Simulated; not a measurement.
Compare A (`FC[SiH]1CC1`) with its isomer B (`C=CC[SiH2]F`).

Gas-phase electronic energies from the program, PBE0-D4/def2-TZVP geometries. CCSD(T)/CBS is the MP2 limit (def2-TZVPP, def2-QZVPP) plus CCSD(T) − MP2 in def2-TZVPP, frozen cores. DFT in def2-TZVPP. One conformer a species, not always the lowest.

Task: Which is lower in electronic energy at CCSD(T)/CBS, and by how much? (Best estimate.)

Result: the program gave: B, by 255.7 kJ/mol.

Task: Give E(B) − E(A) in kJ/mol with PBE0-D4, r2SCAN-D4, CCSD/def2-TZVPP, ωB97M-V, MP2/def2-TZVPP, HF/def2-TZVPP, B2PLYP. (An estimate is asked.)

Result: The calculation gave: PBE0-D4 -226.2, r2SCAN-D4 -236.0, CCSD/def2-TZVPP -256.6, ωB97M-V -240.6, MP2/def2-TZVPP -255.8, HF/def2-TZVPP -284.0, B2PLYP -254.2. None reverses the order clearly.

Largest T1 diagnostic: 0.011.

In def2-TZVPP, CCSD(T) changes the Hartree–Fock value by +30.5 kJ/mol (the triples alone add +3.0 kJ/mol) and MP2 changes it by +28.2 kJ/mol. From PBE to PBE0 (25 % exact exchange), in def2-TZVPP and without D4, E(B) − E(A) moves by −6.6 kJ/mol.

Wall times of runs on species here (12 atoms): PBE0-D4/def2-TZVPP single point (2 runs), 2.9 to 4.6 s each on 2 to 4 threads; PBE0-D4/def2-TZVP vibrational analysis, 81 s on one NVIDIA H100 GPU, with 2 threads. They ran on AMD EPYC 7R13 or Arm Neoverse V1. The hosts and some GPUs were shared, and the program was a development build.
